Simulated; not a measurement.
Problem. Name a neutral molecule of Al, C, O and H with HOMO energy (PBE0/def2-TZVPP) between -6.15 and -5.85 eV and HOMO energy (PBE/def2-TZVPP) between -5.10 and -4.80 eV (PBE0-D4/def2-TZVP geometry).

Solution. `O[CH]1[AlH][Al]1[OH]` (-5.98 eV, -5.02 eV); `O=[C]1[CH2][AlH]1` (-5.91 eV, -4.85 eV); `O=[C]1C[CH2][AlH]1` (-6.06 eV, -4.85 eV); `C[C]1(C)[O][AlH]1` (-6.07 eV, -4.97 eV); `O=[C]1[CH2][Al]1[OH]` (-6.02 eV, -4.96 eV); `[AlH2][CH]1C=COC1` (-6.05 eV, -5.01 eV). Other molecules can fit too; these were computed, each in one conformer that needn't be the lowest.

Wall-clock times of runs on species here: PBE0-D4/def2-TZVP vibrational analysis (5 runs), 67 s to 4 min each. They ran on 2 to 4 threads of various Arm Neoverse and Intel Xeon processors. Shared hosts; development build.
